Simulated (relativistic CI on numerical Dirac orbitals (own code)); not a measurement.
## Fm LXVII: sensitivity of the levels to the model

Base calculation: Dirac-Coulomb-Breit CI, KLI orbitals optimised for each configuration, QED by a radiative potential, unscaled Slater integrals.

Configurations in the expansion (outside the closed core [Ar] 3d10): 4s2.4p4, 4s2.4p3.4d, 4s.4p5, 4p6, 4s2.4p3.4f, 4s.4p4.4d, 4s.4p4.4f, 4s2.4p2.4d.4f, 4s.4p3.4d2, 4p5.4d, 4p5.4f, 4s.4p3.4f2, 4s2.4p3.5s, 4p4.4d.4f, 4s2.4p2.4f.5s, 4s2.4p3.5p, 4s.4p3.4d.5s, 4p5.5s, 4s2.4p3.5d, 4s.4p4.5s, 4s2.4p3.5f, 4s2.4p3.5g, 4s.4p4.5p, 4p4.4f.5s, 4s.4p4.5d, 4s2.4p3.6s, 4s.4p4.5f, 4s2.4p2.4d2, 4s2.4p.4d3, 4s2.4p.4d2.4f, 4s.4p2.4d3, 4s.4p2.4d2.4f, 4s2.4p.4d2.5s, 4s2.4p2.4f2, 4s2.4p.4d.4f2, 4s2.4p.4f3, 4s.4p2.4d.4f2, 4s.4p2.4f3, 4s2.4p.4f2.5s, 4s2.4p2.5s2, 4s2.4p.4d.5s2, 4s2.4p.4f.5s2, 4s.4p2.4d.5s2, 4s.4p2.4f.5s2. Double excitations out of closed p, d and f shells are left out; levels of such configurations are missing from the list, as are those of other unlisted configurations, and high levels can miss mixing partners. These lack a partner that the ground configuration has and come out too high: 4s2.4p3.5p, 4s2.4p3.5d, 4s.4p4.5s, 4s2.4p3.5f, 4s2.4p3.5g.

The lowest level and the first level of each name with at least 55 % of one term (blank where a level has no safe partner in the second run):

| Level | Base (eV) | Shift (eV) |
| --- | --- | --- |
| 4s2.4p4 3P_2 | 0.000 | 0.000 |
| 4s2.4p4 1S_0 | 13.927 | 0.000 |
| 4s2.4p3.4d 3P°_0 | 254.533 | -0.112 |
| 4s2.4p4 3P_1 | 484.109 | -0.001 |
| 4s2.4p4 1D_2 | 490.448 | -0.001 |
| 4s2.4p2.4d2 3P_0 | 522.219 | -0.187 |
| 4s2.4p3.4f 3D_1 | 645.499 | -0.402 |
| 4s.4p5 3P°_2 | 664.306 | +0.008 |
| 4s2.4p3.4d 3G°_5 | 833.462 | -0.124 |

At this charge energies of transitions that change n are usually good to better than 1 %, and those within a shell (Δn = 0) to a few per cent.

(1) One thing was changed in a second run, which moved the levels as shown. Which?
A. QED terms removed
B. Breit term removed
C. configuration mixing switched off
D. one mean potential for all configurations

Answers

(1) D. One mean potential for all configurations. One potential for all configurations removes the relaxation of the orbitals, which moves whole configurations and changes the integrals a little.

LS names give the leading component of a level, which can be under half, so a name can repeat, a term be missing and a line seem to break the LS rules.

Run times: of two timed runs behind this, the shorter took 12 s of wall time and the longer 13 s, on one thread of AMD EPYC 9R45 (Zen 5). The hosts were shared with other jobs, which can slow a run.
